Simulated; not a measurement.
Kinetic energies: the exact non-interacting value of the Kohn-Sham orbitals and orbital-free approximations, in hartree. Species: Ba2+ [Xe]; Ta50+ [Ar] 3d5; B+ [He] 2s2; Rf2+ [Rn] 5f14 7s2. All-electron calculation, non-relativistic Kohn-Sham, exchange-only LDA, spin-polarised, spherical densities, point nucleus. Program: a radial shooting solver on a logarithmic mesh with Libxc functionals. Every spin shell is full or empty, so the densities are truly spherical. Functionals are evaluated on that one density, not self-consistently.

functional         Ba2+    Ta50+       B+     Rf2+
exact           7874.24  12647.5  23.7860  34318.0
Thomas-Fermi     7468.3    11933   21.318    32866
von Weizsacker   3151.5   5517.4   21.827    11113
TF + vW           10620    17451   43.145    43979
TF + vW/5        8098.6    13037   25.683    35089
LC94             7876.6    12637   23.743    34331
revAPBEK         7893.4    12668   23.939    34377
Perdew 92        7819.2    12548   23.748    34103
Thakkar          7823.2    12561   23.796    34029
LKT              9316.7    15227   36.334    39265
PG1              9004.5    14691   34.585    38165
DePristo-Kress   7862.7    12621   23.402    34250

Timing: 4 timed runs behind this took 0.11 to 0.5 s of wall time each, on one thread (processor not recorded).
